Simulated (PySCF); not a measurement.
How do the members of this family differ from one of them?

PySCF, PBE0/def2-SVPD, density fitting, gas phase; each molecule at its own PBE0-D3(BJ)/def2-SVP geometry, one conformer. Singlet excitations by full TDDFT with frozen cores, triplets by Tamm–Dancoff TDDFT and ionisation energies by ΔSCF, from the lowest of the holes tried. 

Torsions of the conformers computed, which needn't be the lowest (atom-mapped SMILES):
- `[CH2:1]=[N:2][CH:3]=[O:4]`: C1–N2–C3–O4 -68°
- `[O:1]=[CH:2][NH:3][SiH3:4]`: O1–C2–N3–Si4 0°
- `[CH3:1][O:2][CH2:3][CH:4]=[O:5]`: C1–O2–C3–C4 -76°, O2–C3–C4–O5 162°
- `[O:1]=[CH:2][C:3]([F:4])([F:5])[F:6]`: O1–C2–C3–F4 127°
- `[CH3:1][C:2](=[O:3])[O:4][CH:5]=[O:6]`: C1–C2–O4–C5 155°, C2–O4–C5–O6 -21°
- `[O:1]=[CH:2][O:3][SiH3:4]`: O1–C2–O3–Si4 0°
- `[O:1]=[CH:2][CH2:3][C:4]([F:5])([F:6])[F:7]`: O1–C2–C3–C4 -141°, C2–C3–C4–F5 58°
- `[O:1]=[CH:2][CH:3]1[CH2:4][CH2:5][CH2:6]1`: O1–C2–C3–C4 105°
- `[CH3:1]/[N:2]=[CH:3]/[CH:4]=[O:5]`: N2–C3–C4–O5 180°
- `[O:1]=[CH:2][CH:3]([F:4])[F:5]`: O1–C2–C3–F4 -120°
- `[O:1]=[CH:2][O:3][CH:4]=[O:5]`: O1–C2–O3–C4 -7°, C2–O3–C4–O5 -6°

The conformers of `O=CC1CCCC1` aren't listed.

Reference: `C=NC=O`, with HOMO energy -7.82 eV, LUMO energy -1.66 eV, lowest singlet excitation 4.29 eV, lowest triplet excitation 3.72 eV, mean polarisability 36.4 au and vertical ionisation energy 10.14 eV.

Changes against it:

```json
{"molecule": "CC(=O)OC=O", "Δ HOMO energy (eV)": "-0.54", "Δ LUMO energy (eV)": "+0.40", "Δ lowest singlet excitation (eV)": "+0.77", "Δ lowest triplet excitation (eV)": "+0.82", "Δ mean polarisability (au)": "+10.4", "Δ vertical ionisation energy (eV)": "+0.42"}
{"molecule": "O=CC1CCCC1", "Δ HOMO energy (eV)": "+0.42", "Δ LUMO energy (eV)": "+0.99", "Δ lowest singlet excitation (eV)": "+0.09", "Δ lowest triplet excitation (eV)": "+0.03", "Δ mean polarisability (au)": "+35.2", "Δ vertical ionisation energy (eV)": "-0.54"}
{"molecule": "O=CO[SiH3]", "Δ HOMO energy (eV)": "-0.86", "Δ LUMO energy (eV)": "+1.22", "Δ lowest singlet excitation (eV)": "+1.53", "Δ lowest triplet excitation (eV)": "+1.51", "Δ mean polarisability (au)": "+9.7", "Δ vertical ionisation energy (eV)": "+0.99"}
{"molecule": "O=CCC(F)(F)F", "Δ HOMO energy (eV)": "-0.40", "Δ LUMO energy (eV)": "+0.14", "Δ lowest singlet excitation (eV)": "-0.03", "Δ lowest triplet excitation (eV)": "-0.12", "Δ mean polarisability (au)": "+6.0", "Δ vertical ionisation energy (eV)": "+0.57"}
{"molecule": "O=CC1CCC1", "Δ HOMO energy (eV)": "+0.43", "Δ LUMO energy (eV)": "+0.89", "Δ lowest singlet excitation (eV)": "0.00", "Δ lowest triplet excitation (eV)": "-0.06", "Δ mean polarisability (au)": "+24.3", "Δ vertical ionisation energy (eV)": "-0.54"}
{"molecule": "C/N=C/C=O", "Δ HOMO energy (eV)": "+0.12", "Δ LUMO energy (eV)": "-0.64", "Δ lowest singlet excitation (eV)": "-0.88", "Δ lowest triplet excitation (eV)": "-0.91", "Δ mean polarisability (au)": "+15.4", "Δ vertical ionisation energy (eV)": "-0.22"}
{"molecule": "O=CC(F)F", "Δ HOMO energy (eV)": "-0.65", "Δ LUMO energy (eV)": "-0.34", "Δ lowest singlet excitation (eV)": "-0.24", "Δ lowest triplet excitation (eV)": "-0.37", "Δ mean polarisability (au)": "-6.0", "Δ vertical ionisation energy (eV)": "+0.92"}
{"molecule": "O=COC=O", "Δ HOMO energy (eV)": "-0.65", "Δ LUMO energy (eV)": "-0.01", "Δ lowest singlet excitation (eV)": "+0.45", "Δ lowest triplet excitation (eV)": "+0.50", "Δ mean polarisability (au)": "-1.6", "Δ vertical ionisation energy (eV)": "+0.70"}
```

Rows whose labels were lost:

```json
{"row": "P", "Δ HOMO energy (eV)": "-1.05", "Δ LUMO energy (eV)": "-0.62", "Δ lowest singlet excitation (eV)": "-0.16", "Δ lowest triplet excitation (eV)": "-0.30", "Δ mean polarisability (au)": "-5.6", "Δ vertical ionisation energy (eV)": "+1.34"}
{"row": "Q", "Δ HOMO energy (eV)": "+0.39", "Δ LUMO energy (eV)": "+0.51", "Δ lowest singlet excitation (eV)": "-0.21", "Δ lowest triplet excitation (eV)": "-0.25", "Δ mean polarisability (au)": "+9.5", "Δ vertical ionisation energy (eV)": "-0.49"}
{"row": "R", "Δ HOMO energy (eV)": "-0.12", "Δ LUMO energy (eV)": "+1.57", "Δ lowest singlet excitation (eV)": "+1.28", "Δ lowest triplet excitation (eV)": "+1.31", "Δ mean polarisability (au)": "+15.4", "Δ vertical ionisation energy (eV)": "+0.10"}
```

**Question.** Which row belongs to which of `O=CN[SiH3]`, `COCC=O` and `O=CC(F)(F)F`?

**Answer.** P = `O=CC(F)(F)F`, Q = `COCC=O` and R = `O=CN[SiH3]`. P and Q are told apart most clearly by the vertical ionisation energy (+1.34 against -0.49 eV); P and R are told apart most clearly by the LUMO energy (-0.62 against +1.57 eV); Q and R are told apart most clearly by the lowest triplet excitation (-0.25 against +1.31 eV); P comes close to the labelled row of `O=CC(F)F` in every column.

**Question.** Which row has the smallest HOMO–LUMO gap and which the largest, and does the HOMO or the LUMO shift more there?

**Answer.** Smallest, counted from the reference: `C/N=C/C=O`, -0.76 eV (HOMO +0.12, LUMO -0.64), the larger shift being that of the LUMO. Largest: `O=CO[SiH3]`, +2.08 eV (HOMO -0.86, LUMO +1.22), the larger shift being that of the LUMO.

**Question.** Fit a straight line for the change of the lowest singlet excitation against that of the lowest triplet excitation over the labelled rows, and test it on P, Q and R.

**Answer.** Over the 8 labelled rows the slope is 0.956 eV/eV, the intercept +0.04 eV, r = 1.00 and the standard error 0.058 eV. P: predicted -0.24, computed -0.16 eV; Q: predicted -0.19, computed -0.21 eV; R: predicted +1.30, computed +1.28 eV. The mean miss is 0.038 eV, against 0.62 eV for guessing the labelled rows' mean: the line carries over to these rows.

Cost: 12 timed runs behind this (TDDFT PBE0/def2-SVPD; inputs of 7 to 17 atoms) took 18 to 80 s of wall time each (median 31 s), on one thread of various AMD EPYC, Arm Neoverse and Intel Xeon processors (where recorded). Some hosts were shared with other jobs, which can slow a run.
